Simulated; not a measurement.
Reactions of `BC(C)B[SiH3]`.

Isolated molecules relaxed with PBE0-D4/def2-TZVP; ΔE leaves out vibrations. CCSD(T)/CBS is the MP2 limit (def2-TZVPP, def2-QZVPP) plus CCSD(T) − MP2 in def2-TZVPP, frozen cores. This one scheme is used for every species, atoms too. DFT in def2-TZVPP. Open shells (•) are unrestricted, without spin–orbit coupling. Spin–orbit coupling would lower the free atoms: a little for B, C, Si. One conformer a species, not always the lowest.

```json
{"reaction": "`BC(C)B[SiH3]` + `OC(O)O` → `OC(O)O[SiH3]` + `BC(B)C`", "ωB97X-V (eV)": "-1.03", "CCSD/CBS(def2) (eV)": "-1.07", "B2PLYP (eV)": "-1.10", "CCSD(T)/CBS(def2) (eV)": "-1.04"}
{"reaction": "`BC(C)B[SiH3]` → 2 B• + 2 C• + 10 H• + Si•", "ωB97X-V (eV)": "55.02", "CCSD/CBS(def2) (eV)": "54.07", "B2PLYP (eV)": "54.29", "CCSD(T)/CBS(def2) (eV)": "54.59"}
{"reaction": "`BC(C)B[SiH3]` → `CB[SiH2]BC`", "ωB97X-V (eV)": "-0.24", "CCSD/CBS(def2) (eV)": "-0.25", "B2PLYP (eV)": "-0.28", "CCSD(T)/CBS(def2) (eV)": "-0.24"}
{"reaction": "`BC(C)B[SiH3]` + H₂ → `BC(B)C` + SiH₄", "ωB97X-V (eV)": "-0.39", "CCSD/CBS(def2) (eV)": "-0.42", "B2PLYP (eV)": "-0.47", "CCSD(T)/CBS(def2) (eV)": "-0.36"}
{"reaction": "`BC(C)B[SiH3]` → `CCBB[SiH3]`", "ωB97X-V (eV)": "0.12", "CCSD/CBS(def2) (eV)": "0.13", "B2PLYP (eV)": "0.10", "CCSD(T)/CBS(def2) (eV)": "0.15"}
{"reaction": "`BC(C)B[SiH3]` + SiH₄ → `BC([SiH3])B[SiH3]` + CH₄", "ωB97X-V (eV)": "-0.83", "CCSD/CBS(def2) (eV)": "-0.86", "B2PLYP (eV)": "-0.82", "CCSD(T)/CBS(def2) (eV)": "-0.90"}
{"reaction": "`BC(C)B[SiH3]` + `FCS` → `FC([SiH3])S` + `BC(B)C`", "ωB97X-V (eV)": "0.02", "CCSD/CBS(def2) (eV)": "0.01", "B2PLYP (eV)": "-0.01", "CCSD(T)/CBS(def2) (eV)": "0.01"}
{"reaction": "`BC(C)B[SiH3]` + `O=CO[SiH2]F` → `BC(B)C` + `O=C([SiH3])O[SiH2]F`", "ωB97X-V (eV)": "-0.02", "CCSD/CBS(def2) (eV)": "-0.02", "B2PLYP (eV)": "-0.05", "CCSD(T)/CBS(def2) (eV)": "-0.02"}
{"reaction": "`BC(C)B[SiH3]` + `OC(F)[SiH3]` → `FC([SiH3])O[SiH3]` + `BC(B)C`", "ωB97X-V (eV)": "-0.99", "CCSD/CBS(def2) (eV)": "-1.04", "B2PLYP (eV)": "-1.07", "CCSD(T)/CBS(def2) (eV)": "-1.00"}
{"reaction": "`BC(C)B[SiH3]` + `C#CN` → `C#CN[SiH3]` + `BC(B)C`", "ωB97X-V (eV)": "-0.65", "CCSD/CBS(def2) (eV)": "-0.71", "B2PLYP (eV)": "-0.73", "CCSD(T)/CBS(def2) (eV)": "-0.68"}
```

Largest T1 diagnostic: 0.015, for `O=C([SiH3])O[SiH2]F`.

Wall times of runs on species here (2 to 15 atoms): PBE0-D4/def2-TZVPP single point (18 runs), 0.05 to 4.3 s each on 2 to 4 threads; wB97X-V/def2-TZVPP single point (18 runs), 0.15 to 12 s each on 2 to 4 threads; CCSD(T)/def2-QZVPP single point (4 runs), 0.15 s to 2.9 min each on 2 threads; PBE0-D4/def2-TZVP relaxation (18 runs), 0.15 to 64 s each on 2 to 4 threads; PBE0-D4/def2-TZVP vibrational analysis (11 runs), 0.15 s to 3.3 min each on 2 threads; CCSD(T)/def2-TZVPP single point (18 runs), 0.1 s to 15 min each on 2 to 4 threads. They ran on various AMD EPYC and Arm Neoverse processors (where recorded). Some hosts were shared, so the times are rough. The program was a development build.
